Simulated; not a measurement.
Values are calculated unless marked as measured or tabulated.
Correlation energies from several functionals, in hartree. Species: Tl+ [Hg]; N3+ [He] 2s2; Mc [Rn] 5f14 6d10 7s2 7p3. Code: a radial shooting solver on a logarithmic mesh with Libxc functionals. Model: non-relativistic Kohn-Sham, PBE, spin-polarised, spherical densities, point nucleus. Every spin shell is full or empty, so the densities are truly spherical. Functionals are evaluated on that one density, not self-consistently.

[
 {"functional": "PW92", "Tl+": "-8.3944", "N3+": "-0.29214", "Mc": "-12.518"},
 {"functional": "PZ", "Tl+": "-8.4015", "N3+": "-0.29173", "Mc": "-12.535"},
 {"functional": "Wigner", "Tl+": "-4.3375", "N3+": "-0.20357", "Mc": "-6.1785"},
 {"functional": "Chachiyo", "Tl+": "-8.3031", "N3+": "-0.28622", "Mc": "-12.395"},
 {"functional": "PBE", "Tl+": "-4.9440", "N3+": "-0.098790", "Mc": "-7.6186"},
 {"functional": "PBEsol", "Tl+": "-5.5322", "N3+": "-0.12193", "Mc": "-8.4608"},
 {"functional": "P86", "Tl+": "-5.5541", "N3+": "-0.11443", "Mc": "-8.5161"},
 {"functional": "AM05", "Tl+": "-7.9121", "N3+": "-0.25631", "Mc": "-11.885"},
 {"functional": "TPSS", "Tl+": "-4.9424", "N3+": "-0.10062", "Mc": "-7.6107"},
 {"functional": "revTPSS", "Tl+": "-4.9840", "N3+": "-0.10539", "Mc": "-7.6634"}
]

Time and hardware: 3 timed runs behind this took 0.17 to 0.71 s of wall time each, on one thread (processor not recorded).
